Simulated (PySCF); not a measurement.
## An excited-state table with gaps

Compound: C₅H₈FNSi.
SMILES: `[SiH2](C)n1c(ccc1)F`

Method: TDDFT CAM-B3LYP/def2-SVPD, vertical, gas phase, core orbitals frozen in the response (PySCF 2.14.0, density-fitted response routines). The structure is a single PBE0-D3(BJ)/def2-SVP conformer in the gas phase; no vibrational or solvent corrections. Torsions of this conformer, `[CH3:1][SiH2:2][n:3]1[cH:4][cH:5][cH:6][c:7]1[F:8]`: C1–Si2–N3–C4 118°.

Orbital energies (eV): HOMO-3 -11.19, HOMO-2 -11.03, HOMO-1 -8.57, HOMO -7.40, LUMO 1.09, LUMO+1 1.48, LUMO+2 1.72.

Lowest singlets, with some entries withheld (?).

```json
{"state": "S1", "λ (nm)": "208.4", "f": "?", "main configurations (H = HOMO, L = LUMO)": "H→L+1 (48%), H→L (39%)"}
{"state": "S2", "λ (nm)": "200.4", "f": "?", "main configurations (H = HOMO, L = LUMO)": "H→L+1 (35%), H→L (32%), H→L+3 (22%)"}
{"state": "S3", "λ (nm)": "195.4", "f": "?", "main configurations (H = HOMO, L = LUMO)": "H→L+3 (42%), H→L+2 (26%)"}
{"state": "S4", "λ (nm)": "189.4", "f": "?", "main configurations (H = HOMO, L = LUMO)": "H→L+4 (48%), H-1→L+3 (13%), H→L+6 (12%)"}
{"state": "S5", "λ (nm)": "182.5", "f": "?", "main configurations (H = HOMO, L = LUMO)": "H→L+5 (26%), H→L+4 (19%), H→L+3 (17%)"}
{"state": "S6", "λ (nm)": "180.3", "f": "?", "main configurations (H = HOMO, L = LUMO)": "H→L+5 (58%), H→L+6 (8%)"}
```

(1) Fill in the withheld entries.

(2) How far apart are S3 and S5, in eV and cm⁻¹?

(3) Which level carries the most intensity, and what share of the listed sum of f?

(4) What is the mean static polarisability from the same response equations?

Results:

(1) 
- S1: f = 0.0011
- S2: f = 0.034
- S3: f = 0.061
- S4: f = 0.0097
- S5: f = 0.014
- S6: f = 0.011

(2) 6.792 − 6.345 = 0.447 eV, or about 3610 cm⁻¹.

(3) S3, with f = 0.061 of 0.131, 46%.

(4) 89.5 au (13.26 Å³), with principal values 69.4, 89.5 and 109.6 au.

Time and hardware: the TDDFT CAM-B3LYP/def2-SVPD run behind this (16 atoms in its input) needed 2.2 min on one thread (processor not recorded).
